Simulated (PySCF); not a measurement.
Compound: C6H9O3 (doublet state).
Cartesian coordinates in Å at the GFN2-xTB level; atoms count from 1:
```
atom  x, y, z in Å
C1    -1.902    1.079    0.243
C2    -0.870    0.119   -0.184
C3    -0.504   -1.156    0.493
C4     0.836   -1.461   -0.218
O5     1.925   -0.811    0.393
C6     1.766    0.587    0.425
O7     1.256    1.131   -0.761
C8     0.166    0.344   -1.241
O9     0.648   -0.954   -1.516
H10   -1.837    1.993   -0.341
H11   -2.903    0.654    0.120
H12   -1.800    1.328    1.304
H13   -0.388   -1.073    1.577
H14   -1.217   -1.963    0.287
H15    1.106   -2.516   -0.275
H16    2.762    1.012    0.570
H17    1.113    0.868    1.274
H18   -0.165    0.825   -2.162
```

The hyperfine couplings belong to this conformer and change with its torsions.

Identity: `C[C]1C[C@@H]2OCO[C@H]1O2` [radical].

Method used: PySCF 2.14.0, UKS B3LYP, pcH-1 on C H O, non-relativistic, mean-field spin-orbit, GIAO. Geometry: GFN2-xTB; no solvent, vibrations or thermal averaging. GFN2-xTB frequencies show an imaginary mode (38i cm⁻¹), so this geometry is no minimum at that level. A GFN2-xTB geometry isn't a minimum of the functional, and hyperfine couplings can be far from their values at a DFT geometry. The SCF solution wasn't tested for stability.

Largest spin populations (Mulliken): C2 (+0.96), C1 (-0.08) and C3 (-0.08). No atom but C2 exceeds +0.15. The positive populations add up to 1.21 and the negative ones to -0.21, together 2S = 1. The angles at C2 add up to 359.3°, so it is planar.

Question: List the C–H protons on four-coordinate carbons next to a three-coordinate spin centre, with their couplings and θ (C–H bond against the normal to the plane of the centre's neighbours, projected along the bond that joins the two).

Answer: 
| β H | on | centre | θ (°) | cos²θ | a (G) |
| --- | --- | --- | --- | --- | --- |
| H10 | C1 | C2 | 86 | 0.00 | +1.40 |
| H11 | C1 | C2 | 27 | 0.80 | +41.17 |
| H12 | C1 | C2 | 35 | 0.67 | +35.98 |
| H13 | C3 | C2 | 39 | 0.61 | +23.49 |
| H14 | C3 | C2 | 18 | 0.91 | +42.06 |
| H18 | C8 | C2 | 52 | 0.37 | +10.02 |

Fitting the Heller–McConnell form a = ρ(B0 + B2 cos²θ), with Mulliken ρ = 0.96, gives B0 = -2.5 G and B2 = 52.2 G, with a largest miss of 6.3 G.

Question: What would the freely rotating methyl group on C1 show?

Answer: Three equal couplings, a 1:3:3:1 quartet. The mean of the three values of this geometry estimates the splitting: 26.2 G, or 73.4 MHz (three bonds 120° apart have a mean cos²θ of 1/2 at any torsion).

Couplings in gauss use g_iso = 2.0026.

Time: 77 s (with the writing of density and orbital grids); peak memory 1.0 GiB. Hardware: one thread of an AMD EPYC 7B13, shared host with 128 logical CPUs at a one-minute load of 17.
